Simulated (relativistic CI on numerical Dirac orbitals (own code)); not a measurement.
Radial Dirac CI calculation of Bk IV.

Command:

```sh
python run_levels.py task.json out
```

Input:

```
atom Bk  Z=97  charge=3  electrons=94
nucleus A=247  rms_radius_fm=5.8153
hamiltonian dirac-coulomb  breit=on  qed=on  c_scale=1.25
orbitals kli  potential=per-configuration
slater_scale 1
correlation none
mixing on
grid step=0.0125 r_max=64.9
scf mixing=0.4 start=green max_iterations=150 tolerance=2e-08 node_fill=0.05
configurations
  [Rn] 5f8
end
```

Output:

```
SCF 1: [Rn] 5f8
 iter      energy (Ha)   residual   last orbital (Ha)
    1    -30801.376132   3.12e+00     -3.53208
    2    -30847.556821   9.34e-01     -2.30786
    3    -30850.995907   3.06e-01     -2.02407
    4    -30851.332713   1.65e-01     -2.05038
    5    -30851.386073   2.00e-02     -2.01443
    6    -30851.388761   6.21e-03     -2.01280
    7    -30851.387192   2.22e-03     -2.01155
    8    -30851.387610   7.37e-05     -2.01330
    9    -30851.387664   1.66e-04     -2.01339
   10    -30851.387627   3.44e-06     -2.01334
   11    -30851.387627   4.83e-08     -2.01334
   12    -30851.387627   2.84e-08     -2.01334
   13    -30851.387627   1.48e-09     -2.01334
orbital energies (Ha): 5p3/2 -9.7901  5d3/2 -6.0072  5d5/2 -5.7386  6s -2.9621  6p1/2 -2.2646  6p3/2 -2.0133  5f5/2 -1.5546  5f7/2 -1.5156
configuration averages (Ha): Dirac-Coulomb, Breit, QED
  5f8                         -30851.387627   27.294110   22.516438
levels: no., configuration, term, J, E (cm-1), weight
   1 5f8                    7F   6                0.0  0.91
   2 5f8                    7F   5             2843.3  0.94
   3 5f8                    7F   4             4124.5  0.87
   4 5f8                    7F   3             5419.5  0.89
   5 5f8                    7F   2             6241.0  0.88
   6 5f8                    7F   1             6843.6  0.89
   7 5f8                    7F   0             7121.8  0.89
   8 5f8                    5D   4            17471.8  0.80
   9 5f8                    5G   6            22355.6  0.37
  10 5f8                    5L   10           23185.2  0.87
  11 5f8                    5G   5            24767.2  0.51
  12 5f8                    5G   4            24922.6  0.51
  13 5f8                    5L   9            25182.7  0.89
  14 5f8                    5D   3            25214.0  0.60
lowest total energy -30801.871736 Ha
end: converged
```

Against the reference input this run has: speed of light × 1.25. The reference run ends at -32104.193806 Ha with Breit and QED terms. With a changed speed of light or nuclear radius the levels are not those of the real ion, and the QED model is not rescaled.

With so few configurations and no correlation, terms lie too far apart (by 10 to 50 % or more near neutrality), their order can be wrong, and levels of other configurations are missing.
